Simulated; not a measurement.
All-electron atom: neutral meitnerium in [Rn] 5f14 6d7 7s2 (a chosen configuration; the ground configuration is not known).

All-electron calculation, scalar-relativistic Kohn-Sham, LDA (Slater exchange, Perdew-Wang correlation), spin-polarised, spherical densities, finite nucleus; open shells are filled with parallel spins first (spin-orbit coupling, left out, can overturn this in heavy ions); Fermi nuclear charge, rms radius 6.02 fm (estimated from 0.836 A^(1/3) + 0.57 fm); hard spherical wall at 3.5 bohr. Program: a radial shooting solver on a logarithmic mesh with Libxc functionals.

Energy parts (Ry):
part                        energy
total                  -87135.3467
kinetic                112663.0558
electron-nucleus      -229984.1951
Hartree                 31442.2285
exchange-correlation    -1256.4359

Orbitals (lengths in bohr, moments of r in powers of bohr; <r^-3> diverges for s and p1/2; r(90%) holds 90 % of the orbital's charge):
orbital  occ.  eigenvalue (Ry)  r(90%)      <r>  <r^-3>
1s up       1        -13106.98  0.0196  0.01034       -
1s down     1        -13106.98  0.0196  0.01034       -
2s up       1        -2631.629  0.0685  0.04338       -
2s down     1        -2631.622  0.0685  0.04338       -
2p up       3        -2016.544  0.0709  0.04307  101700
2p down     3        -2016.538  0.0709  0.04307  101700
3s up       1        -698.8163   0.167   0.1129       -
3s down     1        -698.8131   0.167   0.1129       -
3p up       3        -534.0108   0.182   0.1217   26450
3p down     3        -534.0075   0.182   0.1217   26450
3d up       5        -427.7520   0.173   0.1120    2419
3d down     5        -427.7470   0.173   0.1120    2419
4s up       1        -195.3542   0.345   0.2411       -
4s down     1        -195.3484   0.345   0.2411       -
4p up       3        -141.9508   0.387   0.2685    7579
4p down     3        -141.9451   0.387   0.2685    7579
4d up       5        -101.5134   0.408   0.2772   651.1
4d down     5        -101.5069   0.408   0.2772   651.1
4f up       7        -63.07014   0.402   0.2640   152.5
4f down     7        -63.06402   0.402   0.2640   152.6
5s up       1        -48.28517   0.673   0.4783       -
5s down     1        -48.27261   0.673   0.4783       -
5p up       3        -30.61131   0.780   0.5508    2124
5p down     3        -30.59932   0.780   0.5508    2124
5d up       5        -16.09624   0.903   0.6255   158.6
5d down     5        -16.08280   0.902   0.6253   158.7
5f up       7         -2.81705    1.19   0.7806   25.11
5f down     7         -2.78934    1.19   0.7778   25.25
6s up       1         -7.43210    1.42    1.004       -
6s down     1         -7.37685    1.41    1.001       -
6p up       3         -2.98969    1.84    1.274   375.2
6p down     3         -2.89623    1.83    1.270   380.6
6d up       5          0.27986    2.49    1.738   16.01
6d down     2          0.39446    2.50    1.740   16.07
6f up       0          2.62186    2.86    2.184   2.419
6f down     0          2.71985    2.86    2.193   2.336
7s up       1          0.30850    2.76    2.077       -
7s down     1          0.40923    2.77    2.084       -
7p up       0          1.64967    2.91    2.203   144.6
7p down     0          1.73121    2.91    2.209   142.5
7d up       0          3.66472    2.99    2.119   19.70
7d down     0          3.73964    2.99    2.118   19.82

The highest occupied level is 7s down at 5.568 eV. The electron density at the nucleus is 3.06e+07 e/bohr^3 (large components only).

Timing: the run behind this took 0.44 s on one thread (processor not recorded).
